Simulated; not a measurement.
## Energy profile

The step: C₂H₈BNS ([CH3][NH][B]([CH3])[SH]) → C₂H₆BN ([CH3][B][N][CH3]) + H₂S; bonds formed: S2–H5; bonds broken: B1–S2, N3–H5 (atoms numbered as in the saddle structure below).

```csv
atom,x (Å),y (Å),z (Å)
B1,0.0616,0.2298,-0.3979
S2,1.8053,0.3183,-1.7226
N3,0.4175,-0.8357,0.2999
C4,-0.3125,-1.4652,1.3637
H5,1.8166,-0.6881,-0.7334
C6,-0.9936,1.3440,-0.6596
H7,2.5168,1.1903,-0.9870
H8,0.2796,-1.4671,2.2860
H9,-0.5150,-2.5143,1.1213
H10,-1.2761,-0.9863,1.5913
H11,-0.5828,2.3449,-0.4994
H12,-1.3757,1.3110,-1.6834
H13,-1.8417,1.2184,0.0210
```

Electronic energies by CCSD(T) at an estimated basis limit (MP2 extrapolated from triple and quadruple zeta, plus CCSD(T) − MP2 in triple zeta), on PBE0-D4/def2-TZVP structures; C₂H₈BNS, closed shell; no counterpoise correction. Computed with an electronic-structure code (basis: def2-TZVPP and def2-QZVPP); correlated methods freeze the cores. Extrapolation: Hartree–Fock as exp(−7.88 √X), correlation as X^−2.97.

Task: Give the profile in eV, counted from the start structure. (Judge from chemistry; the value comes from the calculation.)

Result: Computed:
```
                                                                                                                          point     eV
                                                                                                                start structure  0.000
                                                                                                                         saddle  2.786
                                                                                                                  end structure  1.767
separated: C₂H₆BN (linked as [CH3][B][N][CH3]; B1, N3, C4, C6, H8, H9, H10, H11, H12, H13; singlet) + H₂S (S2, H5, H7; singlet)  1.895
```

T1 diagnostic: at most 0.014.

For scale, one of the runs: CCSD(T)/def2-TZVPP, 278 basis functions, launched by `dft run in.yaml --threads 8 --pin off --events-out ev --progress --plain --max-ram 19148MiB`. The run took 99 s on 8 CPU threads of a Oxide Virtual Turin-like (shared host), with 7.9 GiB of host memory at its peak.
